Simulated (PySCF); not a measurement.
**Spinor energies of Rf⁸³⁺ (rutherfordium, charge +83)**

Start: [Ar] 3d3; 3d3/2 filled at m_j = -1/2, +1/2, +3/2. Calculated with PySCF 2.14 in an uncontracted even-tempered set (14 s from 36 bohr⁻², ratio 2.8; 13 p from 46 bohr⁻², ratio 2.8; 8 d from 46 bohr⁻², ratio 2.8; 3 f from 150 bohr⁻², ratio 3): generalised Hartree-Fock with the X2C-1e Hamiltonian and a Gaussian nucleus; one run each with spin-orbit coupling (SO) switched off, then screened by Boettger's factors.

| spinor shell | electrons | ε, spin-free (eV) | ε, screened SO (eV) | weight of nominal j (screened SO) | rms radius, screened SO (bohr) |
| --- | --- | --- | --- | --- | --- |
| 1s1/2 | 2 | -165374.4 | -165185.4 | 1.000 | 0.0125 |
| 2s1/2 | 2 | -38452.1 | -38384.9 | 1.000 | 0.0505 |
| 2p1/2 | 2 | -31949.5 | -37459.6 | 1.000 | 0.0417 |
| 3s1/2 | 2 | -14747.6 | -14726.4 | 1.000 | 0.126 |
| 3p1/2 | 2 | -12900.5 | -14366.0 | 1.000 | 0.118 |
| 3p3/2 | 4 | -12900.5 | -12408.0 | 1.000 | 0.138 |
| 3d3/2 | 3 | -11785.4 | -11984.4 | 1.000 | 0.116 |

**Question.** Where does 2p3/2 lie, and what is the 2p spin-orbit splitting (screened SO)?

**Answer.** At -30178.8 eV, 7280.9 eV above 2p1/2.

```tsv
quantity	spin-free	screened SO
E (hartree)	-29843.91389	-30063.80942
M_J	3/2	3/2
⟨J²⟩	6.750	3.751
⟨L²⟩	12.000	7.602
⟨S²⟩	3.750	2.266
```

Each row is a mean over spinors that exchange with the open shell spreads, by up to 41.919 eV (3p1/2).

Breit and QED terms are absent; they matter most for the inner s and p1/2 levels.

Densities and radii are taken from the X2C orbitals without a picture-change correction, which distorts them close to the nucleus.

Without spin-orbit coupling the j labels of p, d and f shells carry no meaning; the spin-free column gives the mean over the occupied spinors of each nl shell, and its ⟨J²⟩ belongs to a mixture of degenerate components.

Of two timed runs behind this, the shorter took 6.1 s of wall time and the longer 11 s, on one thread of Intel Xeon Platinum 8375C. The hosts were shared with other jobs. Work shared with other runs, such as the integrals, isn't counted.
